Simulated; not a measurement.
All-electron atom: neutral thorium in [Rn] 6d2 7s2. Method: scalar-relativistic Kohn-Sham, PBE, spin-unpolarised, spherical densities, point nucleus; computed with a radial shooting solver on a logarithmic mesh with Libxc functionals.

Normalised radial functions P(r) = r R(r), r in bohr:

r,5d,6p
0.002362,0.0002,0.0077
0.002772,0.0003,0.0099
0.003227,0.0005,0.0125
0.003787,0.0008,0.0161
0.004444,0.0012,0.0205
0.005215,0.0018,0.0261
0.00612,0.0027,0.0331
0.007182,0.0041,0.0417
0.008428,0.0061,0.0520
0.00989,0.0092,0.0643
0.01161,0.0138,0.0785
0.01362,0.0205,0.0944
0.01598,0.0302,0.1115
0.01876,0.0440,0.1287
0.02201,0.0632,0.1441
0.02583,0.0894,0.1553
0.03031,0.1242,0.1589
0.03557,0.1688,0.1511
0.04174,0.2234,0.1281
0.04899,0.2862,0.0870
0.05749,0.3526,0.0278
0.06746,0.4135,-0.0454
0.07917,0.4554,-0.1223
0.09216,0.4615,-0.1842
0.1082,0.4146,-0.2183
0.1269,0.2986,-0.2021
0.1489,0.1112,-0.1258
0.1748,-0.1297,0.0022
0.2051,-0.3818,0.1508
0.2407,-0.5829,0.2707
0.2825,-0.6652,0.3093
0.3315,-0.5792,0.2339
0.389,-0.3163,0.0523
0.4565,0.0806,-0.1819
0.5357,0.5252,-0.3830
0.6286,0.9127,-0.4657
0.7377,1.1540,-0.3796
0.8657,1.2057,-0.1340
1.016,1.0844,0.2035
1.192,0.8534,0.5354
1.399,0.5908,0.7739
1.642,0.3588,0.8693
1.927,0.1894,0.8210
2.261,0.0857,0.6708
2.632,0.0345,0.4895
3.089,0.0110,0.3100
3.625,0.0028,0.1722
4.254,0.0006,0.0830
4.992,0.0001,0.0340
5.858,0.0000,0.0116
6.874,0.0000,0.0032
8.067,0.0000,0.0007
9.467,0.0000,0.0001
11.11,0.0000,0.0000
13.04,0.0000,0.0000

5d: eigenvalue -90.896 eV, 2 radial nodes at r = 0.161, 0.443 bohr, <r> = 0.929 bohr, 90 % of the charge inside 1.35 bohr. 6p: eigenvalue -23.329 eV, 4 radial nodes at r = 0.0613, 0.174, 0.404, 0.925 bohr, <r> = 1.88 bohr, 90 % of the charge inside 2.70 bohr.

Timing: the run behind this took 0.19 s on one thread (processor not recorded).
